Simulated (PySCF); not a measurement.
Geometry:
```csv
atom,x (Å),y (Å),z (Å)
Zr1,0.073,0.063,-1.358
C2,0.409,-1.095,0.875
F3,0.927,-2.308,0.896
C4,1.151,0.103,0.907
C5,0.207,1.163,0.846
C6,-1.090,0.604,0.758
C7,-0.968,-0.809,0.756
H8,2.234,0.186,0.975
H9,0.444,2.227,0.849
H10,-2.021,1.163,0.678
H11,-1.767,-1.545,0.688
Cl12,2.294,0.057,-2.133
Cl13,-0.947,1.941,-2.335
Cl14,-0.965,-1.794,-2.357
```

[PySCF: coordinates at the PBE0-D3(BJ)/def2-SVP level; GIAO KT2/pcSseg-1 (def2-TZVP on Zr) shieldings; scalar relativity only through the core potential; fast rotation and ring inversion assumed for equivalent nuclei; gas phase; single conformer]

δ = σ(ref) − σ, references computed at the same level: TMS for 13C and 1H; 19F vs CFCl3; 35Cl vs HCl.

```json
{"atoms": "F3", "nucleus": "19F", "count": "1", "δ (ppm)": "-150.0"}
{"atoms": "C4/C7", "nucleus": "13C", "count": "2", "δ (ppm)": "98.5"}
{"atoms": "H9/H10", "nucleus": "1H", "count": "2", "δ (ppm)": "?"}
{"atoms": "Cl12/Cl13/Cl14", "nucleus": "35Cl", "count": "3", "δ (ppm)": "?"}
{"atoms": "H8/H11", "nucleus": "1H", "count": "2", "δ (ppm)": "6.19"}
{"atoms": "C5/C6", "nucleus": "13C", "count": "2", "δ (ppm)": "103.8"}
{"atoms": "C2", "nucleus": "13C", "count": "1", "δ (ppm)": "152.3"}
```

**Question.** Complete the table.

**Answer.** 
- H9/H10: 5.99 ppm, hydrogen on a carbon bonded to 2 C, Zr
- Cl12/Cl13/Cl14: 503 ppm, chlorine bonded to Zr

Zr is described by an effective core potential, so it has no shielding of its own here; spin–orbit effects on the atoms bonded to it, which can be large, are absent, and the values of these neighbours are rough. Shifts are as computed, not scaled to solution data. Of 1309 compounds with measured shifts, 239 miss one by over three times the rms of a fit or turn the order of signals round; such compounds aren't used in these exercises. The averaged Cl atoms aren't alike in the static structure (σ from 407 to 457 ppm); the average presumes fast exchange among these sites. Unscaled 19F shifts against computed CFCl3 carry errors that often reach 10 to 50 ppm.

Cost: the KT2/pcSseg-1 Zr:def2-TZVP NMR shielding run behind this (14 atoms in its input) took 3.7 min of wall time on one thread of Intel Xeon at 2.5 GHz, with a peak memory of 1.3 GiB. The host was shared, so the time is rough.
